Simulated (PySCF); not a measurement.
How methods differ on the excitation energy of Ac

Ac [Rn] 6d1 7s2 (2D) → Ac [Rn] 5f1 7s2 (2F), as a difference of total energies. All numbers are calculated (PySCF 2.14, scalar relativity by spin-free X2C-1e, in cc-pVDZ-X2C (9s8p6d4f1g, 100 functions)). The calculations carry no spin-orbit coupling.

| method | excitation energy (eV) |
| --- | --- |
| UHF | 4.106 |
| B3LYP | 4.780 |
| CAM-B3LYP | 4.668 |
| B97-3 | 4.710 |

The basis was made for the ground configuration and has no added diffuse functions, so the excitation energy can come out too high.
